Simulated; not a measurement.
Polarisability of the plutonium ion Pu+, [Rn] 5f6 7s1, at imaginary frequency. Method: scalar-relativistic Kohn-Sham, exchange-only LDA, spin-unpolarised, spherical densities, finite nucleus; Fermi nuclear charge, rms radius 5.8948 fm; computed with a radial shooting solver on a logarithmic mesh with Libxc functionals. Response by self-consistent Sternheimer equations with the Hartree and adiabatic exchange-only LDA kernel, the relativistic mass of each level held fixed and spin-orbit coupling left out.

w (hartree),alpha1(iw) (bohr^3)
0.00266,66.85
0.0143,66.13
0.0360,62.68
0.0697,54.79
0.118,43.05
0.186,30.83
0.280,21.30
0.413,14.91
0.605,10.61
0.892,7.415
1.35,4.834
2.12,2.806
3.59,1.378
6.94,0.5135
17.5,0.1145

Static values: alpha1 = 66.88 bohr^3 (9.910 angstrom^3; uncoupled 181.4).

The run behind this needed 1.1 s (wall time) on one thread (processor not recorded).
